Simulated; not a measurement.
Calculated with an electronic-structure code (gas phase, PBE0-D4/def2-TZVP geometries, no zero-point term in ΔE). CCSD(T)/CBS is the MP2 limit (def2-TZVPP, def2-QZVPP) plus CCSD(T) − MP2 in def2-TZVPP, frozen cores. One conformer a species, not always the lowest.

`C=C[SiH2][SiH2]F` + `OC(O)F` → `OC(F)O[SiH2]F` + `C=C[SiH3]`  (cleavage of the Si–Si bond)

```json
{"species": "`C=C[SiH2][SiH2]F`", "CCSD/CBS(def2) energy (Eh)": "-758.26595"}
{"species": "`OC(O)F`", "CCSD/CBS(def2) energy (Eh)": "-289.96679"}
{"species": "`OC(F)O[SiH2]F`", "CCSD/CBS(def2) energy (Eh)": "-679.53860"}
{"species": "`C=C[SiH3]`", "CCSD/CBS(def2) energy (Eh)": "-368.74048"}
```

Q: Work out ΔE.

A: ΔE = (-679.53860) + (-368.74048) − (-758.26595) − (-289.96679) = -0.04634 Eh = -121.7 kJ/mol. CCSD(T)/CBS gives -119.4 kJ/mol.

Largest T1 diagnostic among the species: 0.012.

From PBE to PBE0 (25 % exact exchange), in def2-TZVPP and without D4, ΔE moves by −7.0 kJ/mol. In def2-TZVPP, CCSD(T) changes the Hartree–Fock value by +19.0 kJ/mol (the triples alone add +2.3 kJ/mol) and MP2 changes it by +12.3 kJ/mol.

Wall times of runs on species here (7 to 12 atoms): PBE0-D4/def2-TZVPP single point (4 runs), 1.9 to 4.1 s each; CCSD(T)/def2-TZVPP single point (4 runs), 19 s to 4 min each. They ran on 2 to 4 threads of Arm Neoverse V1 or Intel Xeon Platinum 8488C (where recorded). Some hosts were shared, so the times are rough. The program was a development build.
